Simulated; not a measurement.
Species: N I. Configuration: 1s1.5 2s2 2p3 3s0.5 (fractional occupations, a model configuration).

All-electron calculation, Dirac Kohn-Sham, PBEsol, spin-unpolarised, spherical densities, finite nucleus; open shells are shared between the two j in proportion to 2j + 1; Fermi nuclear charge, rms radius 2.5582 fm. Program: a radial shooting solver on a logarithmic mesh with Libxc functionals.

Energy parts (eV):
total: -1276.765
kinetic: 1273.156
electron-nucleus: -3011.226
Hartree: 610.481
exchange-correlation: -149.176

Orbitals (lengths in bohr, moments of r in powers of bohr):
| orbital | occ. | eigenvalue (eV) | <1/r> |
|---|---|---|---|
| 1s1/2 | 1.5 | -415.7354 | 6.749 |
| 2s1/2 | 2 | -24.2046 | 1.182 |
| 2p1/2 | 1 | -12.6048 | 1.073 |
| 2p3/2 | 2 | -12.5768 | 1.072 |
| 3s1/2 | 0.5 | -1.4365 | 0.2064 |
| 3p1/2 | 0 | -0.5451 | 0.1460 |
| 3p3/2 | 0 | -0.5446 | 0.1459 |

The highest occupied level is 3s1/2 at -1.437 eV. Summed over all electrons, <r^2> = 32.82 bohr^2, which gives a Langevin (diamagnetic) susceptibility term of -26 x 10^-6 cm^3/mol. The electron density at the nucleus is 168 e/bohr^3.

Cost: the run behind this took 0.09 s of wall time on one thread (processor not recorded).
